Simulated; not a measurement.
Values are calculated unless marked as measured or tabulated.
At64+, 21 electrons, occupied as [Ar] 3d3 (the NIST ground configuration).

Code: a radial shooting solver on a logarithmic mesh with Libxc functionals. Model: non-relativistic Kohn-Sham, PBE, spin-polarised, spherical densities, point nucleus; open shells are filled with parallel spins first (spin-orbit coupling, left out, can overturn this in heavy ions); relativity is left out, which matters for an element this heavy.

Energy parts (eV):
part                      energy
total                 -462350.27
kinetic                462321.13
electron-nucleus      -973249.21
Hartree                 54245.35
exchange-correlation    -5667.53

Orbitals (lengths in bohr, moments of r in powers of bohr; r(90%) holds 90 % of the orbital's charge):
orbital  occ.  eigenvalue (eV)  r(90%)
1s up       1        -89886.88  0.0316
1s down     1        -89886.60  0.0316
2s up       1        -19081.07   0.113
2s down     1        -19058.47   0.113
2p up       3        -18606.16   0.101
2p down     3        -18590.05   0.101
3s up       1        -7557.355   0.256
3s down     1        -7539.162   0.256
3p up       3        -7361.054   0.246
3p down     3        -7340.509   0.247
3d up       3        -7036.938   0.218
3d down     0        -7008.742   0.219
4s up       0        -4013.765   0.461
4s down     0        -4007.325   0.461
4p up       0        -3925.435   0.455
4p down     0        -3918.372   0.456

The highest occupied level is 3d up at -7036.9 eV. Spin moment in Bohr magnetons: 3.

The run behind this needed 0.15 s (wall time) on one thread (processor not recorded).
